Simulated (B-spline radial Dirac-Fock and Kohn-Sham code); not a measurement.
Level of theory: Dirac-Hartree-Slater photoionisation with all multipoles and Dirac-Fock thresholds; a radial finite-basis atomic code. Kinetic energies are from the vacuum level. Open shells are spread statistically over j, without multiplet splitting. Without correlation, outer binding energies are uncertain by a few eV, most for open f shells.

Q: A free atom or ion in its tabulated ground configuration is ionised with 4000 eV photons and gives these photoelectron lines. Identify it and assign the lines.

```tsv
kinetic energy (eV)	relative cross section
1518.9	13.3
1744.5	13.7
2275.3	55.6
2624.8	71.9
2715.4	100.0
3176.4	60.9
3201.7	74.8
3362.1	4.7
3460.0	4.9
3602.1	15.7
3746.1	16.2
3767.1	22.0
3869.9	1.1
3903.9	0.99
3930.5	2.7
3933.6	8.8
3937.2	10.6
3965.9	0.51
3967.4	0.66
```

A: Sg³⁺, [Rn] 5f14 6d3. Binding energies are hν less the kinetic energy: 4s 2481.1 eV, 4p1/2 2255.5 eV, 4p3/2 1724.7 eV, 4d3/2 1375.2 eV, 4d5/2 1284.6 eV, 4f5/2 823.6 eV, 4f7/2 798.3 eV, 5s 637.9 eV, 5p1/2 540.0 eV, 5p3/2 397.9 eV, 5d3/2 253.9 eV, 5d5/2 232.9 eV, 6s 130.1 eV, 6p1/2 96.11 eV, 6p3/2 69.46 eV, 5f5/2 66.38 eV, 5f7/2 62.77 eV, 6d3/2 34.10 eV, 6d5/2 32.63 eV.

Q: A free atom or ion in its tabulated ground configuration is ionised with 600 eV photons and gives these photoelectron lines. Identify it and assign the lines.

```csv
kinetic energy (eV),relative cross section
176.2,18.6
257.9,16.9
294.9,48.9
430.0,65.7
436.7,100.0
542.9,4.1
567.3,3.1
572.0,7.4
593.7,60.3
594.7,77.6
595.1,0.37
```

A: Dy, [Xe] 4f10 6s2. Binding energies are hν less the kinetic energy: 4s 423.8 eV, 4p1/2 342.1 eV, 4p3/2 305.1 eV, 4d3/2 170.0 eV, 4d5/2 163.3 eV, 5s 57.09 eV, 5p1/2 32.68 eV, 5p3/2 28.03 eV, 4f5/2 6.28 eV, 4f7/2 5.30 eV, 6s 4.91 eV.

Q: A free atom or ion in its tabulated ground configuration is ionised with Mg Kα (1253.6 eV) photons and gives these photoelectron lines. Identify it and assign the lines.

```
kinetic energy (eV)  relative cross section
             1013.1                    46.4
             1073.3                    51.6
             1078.4                   100.0
             1181.0                    32.7
             1181.7                    47.8
             1216.5                     5.5
             1226.0                    0.75
             1226.4                     1.5
```

A: As²⁺, [Ar] 3d10 4s2 4p1. Binding energies are hν less the kinetic energy: 3s 240.5 eV, 3p1/2 180.3 eV, 3p3/2 175.2 eV, 3d3/2 72.55 eV, 3d5/2 71.87 eV, 4s 37.13 eV, 4p1/2 27.61 eV, 4p3/2 27.24 eV.

Q: A free atom or ion in its tabulated ground configuration is ionised with 770 eV photons and gives these photoelectron lines. Identify it and assign the lines.

```tsv
kinetic energy (eV)	relative cross section
510.5	41.1
564.6	50.7
568.4	100.0
656.7	38.0
657.3	55.9
```

A: Ga⁵⁺, [Ar] 3d8. Binding energies are hν less the kinetic energy: 3s 259.5 eV, 3p1/2 205.4 eV, 3p3/2 201.6 eV, 3d3/2 113.3 eV, 3d5/2 112.7 eV.

Values without a named source are computed, but for edge energies of neutral atoms, which are taken from tables.

Time and hardware: one of the runs behind this took 3.2 s of wall time on one thread of Arm Neoverse V1. The host was shared with other jobs.
